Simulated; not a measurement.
Gas-phase electronic energies from the program, PBE0-D4/def2-TZVP geometries. CBS: MP2 limit from def2 TZ/QZ plus the TZ coupled-cluster correction, frozen cores. For Mg outer-core shells are correlated without core-valence functions, which leaves a few kJ/mol of doubt a bond. Each species was taken in one conformer, which may not be the lowest.

`C[S][Mg][S]C` + `CCSS` → `CCSSC` + `C[S][Mg][SH]`  (substitution at a C–S bond)

```tsv
species	MP2/def2-QZVPP energy (Eh)
`C[S][Mg][S]C`	-1075.06034
`CCSS`	-875.13867
`CCSSC`	-914.37554
`C[S][Mg][SH]`	-1035.83762
```

(1) Work out ΔE.

Largest T1 diagnostic among the species: 0.011.

Results:

(1) ΔE = (-914.37554) + (-1035.83762) − (-1075.06034) − (-875.13867) = -0.01415 Eh = -0.39 eV. CCSD(T)/CBS gives -0.36 eV.

In def2-TZVPP, CCSD(T) changes the Hartree–Fock value by −0.04 eV (the triples alone add −0.01 eV) and MP2 changes it by −0.06 eV.

Wall-clock times of runs on species here: PBE0-D4/def2-TZVP vibrational analysis (3 runs), 94 s to 3.1 min each. They ran on 2 to 4 threads of Arm Neoverse V1 or Intel Xeon 6975P-C. Shared hosts; development build.
